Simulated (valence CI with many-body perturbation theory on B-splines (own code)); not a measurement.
The numbers below are computed, except where a source is named.
## Run record, Lr62+

Level of theory: configuration interaction combined with many-body perturbation theory (CI+MBPT): five valence electrons over a frozen Dirac-Fock core [Kr], radial functions for each j: 6 s, 6 p, 5 d, 5 f, 1 g, with the one-electron correlation potential Σ1 (screened to all orders), the two-electron term Σ2, the three-electron term Σ3, Breit, model QED; selected single and double excitations, second order for the rest, scaled by the run's own slope (own B-spline code, finite nucleus).

Command, and the settings that its task file holds:

```sh
python run_cv.py task.json out
```

```
atom Lr  Z=103  mass_number=266  rms_radius_fm=5.9465
core [Kr]
valence 4d5
avg = 1
basis = S
breit = 1
cap = 10000
capref = 1200
cscale = 1
de = 0.0
dress = 0
eps = 2e-08
extrap = 1
h = 0.27
hh = 1
l2 = 3
lcore = 6
maxit = 60
n2 = 5
natural = 1
nlev = 20
nno = [3, 3, 3, 3, 1]
nroot = 26
nsp = [3, 3, 2, 2, 0]
pt2 = 1
qed = 1
rpa = 1
s1 = 3
s2 = 1
s3 = 1
screen = 1
tol = 2e-05
whole = 1
```

It took 36 s on 1 thread of Intel(R) Xeon(R) 6975P-C (Granite Rapids), on a shared host.

Log. The first blocks belong to the next ion, which gives the ionisation energy. Fields: 2J, parity (1 odd), roots, reference size, generating configurations, candidates as configurations/state functions, variational space P, stored matrix elements, Davidson steps; e2 is the range of second-order energies in hartree. The first line gives the box (bohr), its intervals, the orbitals and the steps of their self-consistent field. Window is the range of levels sought, series limit the energy at which the first omitted orbital would enter, core excitation an estimate of the first excitation out of the core, left out the lowest levels not solved, and shifts from estimates the range by which levels moved from their first estimate, all in cm⁻¹.

```
rmax 2.4 intervals 56 orbitals 40 references ['4d5', '4d4 4f', '4d3 4f2', '4d4 5s', '4d2 4f3'] scf 4 t 0.7
2J=0 par=0 roots 2 ref 26 generators 4 cand 1891/3547 P 579/1000 nnz 0 it 0
2J=0 par=0 roots 2 ref 26 generators 9 cand 3352/7636 P 1103/2175 nnz 0 it 5
   second order: generators 11 cand 3809/8979 e2 -0.00001 -0.00000
reference levels 1532, estimated 28, window 1719230 1/cm; series limit 15710862, core excitation 2237620
2J=5 par=0 roots 7 ref 183 generators 9 cand 5734/162395 P 276/3679 nnz 3.2e+06 it 4
2J=5 par=0 roots 7 ref 183 generators 13 cand 5651/161362 P 779/9998 nnz 2.1e+07 it 6
   second order: generators 15 cand 6186/183080 e2 -0.00086 -0.00041
2J=7 par=0 roots 5 ref 192 generators 7 cand 5717/176514 P 224/3726 nnz 3.8e+06 it 4
2J=7 par=0 roots 5 ref 192 generators 9 cand 5656/175475 P 660/9999 nnz 2.3e+07 it 5
   second order: generators 11 cand 6258/203340 e2 -0.00078 -0.00056
2J=3 par=0 roots 5 ref 141 generators 7 cand 4978/110930 P 316/3672 nnz 3.3e+06 it 5
2J=3 par=0 roots 5 ref 141 generators 9 cand 5615/123493 P 923/9990 nnz 2.1e+07 it 7
   second order: generators 13 cand 7024/159149 e2 -0.00038 -0.00029
2J=11 par=0 roots 2 ref 150 generators 5 cand 4742/122230 P 325/3686 nnz 3.5e+06 it 4
2J=11 par=0 roots 2 ref 150 generators 8 cand 5385/143832 P 943/9997 nnz 2.2e+07 it 5
   second order: generators 10 cand 4767/137521 e2 -0.00015 -0.00013
2J=9 par=0 roots 4 ref 181 generators 7 cand 5637/168836 P 255/3739 nnz 3.6e+06 it 5
2J=9 par=0 roots 4 ref 181 generators 8 cand 5567/167768 P 731/10000 nnz 2.3e+07 it 7
   second order: generators 11 cand 6129/196780 e2 -0.00060 -0.00039
2J=1 par=0 roots 3 ref 77 generators 7 cand 5496/66742 P 537/3602 nnz 3e+06 it 4
2J=1 par=0 roots 3 ref 77 generators 10 cand 5332/65716 P 1424/9993 nnz 1.5e+07 it 5
   second order: generators 10 cand 4445/59325 e2 -0.00007 -0.00005
2J=13 par=0 roots 1 ref 112 generators 2 cand 3024/78412 P 386/3635 nnz 3.7e+06 it 4
2J=13 par=0 roots 1 ref 112 generators 5 cand 4723/109372 P 889/7952 nnz 1.4e+07 it 5
   second order: generators 6 cand 4220/105055 e2 -0.00007 -0.00007
left out: unestimated 2492389, estimated 2446804, shifts from estimates -84 to 11
operators 1.9
```

The Davidson iterations converged. The settings are bad on purpose, so the numbers may not be properties of the ion.

The last digits are not significant, and no measured levels were compared; by estimate large intervals hold to a few tenths of a per cent, small ones and those within an open d or f shell to about a per cent. Only levels of the ground parity were solved; by the run's estimate the other parity begins above the list, which can be wrong where configurations are misplaced.

```yaml
Valence_energy: -815.3895 hartree
Ionisation_energy: "4172.9 eV (NIST: 4165 ± 15 eV (theoretical))"
Reference_configurations_for_the_orbitals: 4d5, 4d4 4f, 4d3 4f2, 4d4 5s, 4d2 4f3
Radial_orbitals: 40
Box_radius: 2.37 bohr
Largest_variational_space: 10000
Lowest_levels: (4d3/2^4 4d5/2) J=5/2 0, (4d3/2^3 4d5/2^2) J=5/2 [a] 763140, (4d3/2^3 4d5/2^2) J=7/2 [a] 819110, (4d3/2^3 4d5/2^2) J=3/2 [a] 828790, (4d3/2^3 4d5/2^2) J=11/2 830270, (4d3/2^3 4d5/2^2) J=9/2 856630, (4d3/2^3 4d5/2^2) J=5/2 [b] 876790, (4d3/2^3 4d5/2^2) J=7/2 [b] 895950, (4d3/2^3 4d5/2^2) J=1/2 901870, (4d3/2^3 4d5/2^2) J=3/2 [b] 992780, (4d3/2^2 4d5/2^3) J=5/2 [a] 1574900, (4d3/2^2 4d5/2^3) J=7/2 [a] 1622100, (4d3/2^2 4d5/2^3) J=11/2 1628000, (4d3/2^2 4d5/2^3) J=9/2 [a] 1635800 cm⁻¹
```

Levels are named by their leading jj configuration (3d3/2^4 stands for four electrons in 3d with j = 3/2), which in mixed levels can hold well under half, so a name can repeat and another be missing. Letters in brackets count levels of one name in rising energy.
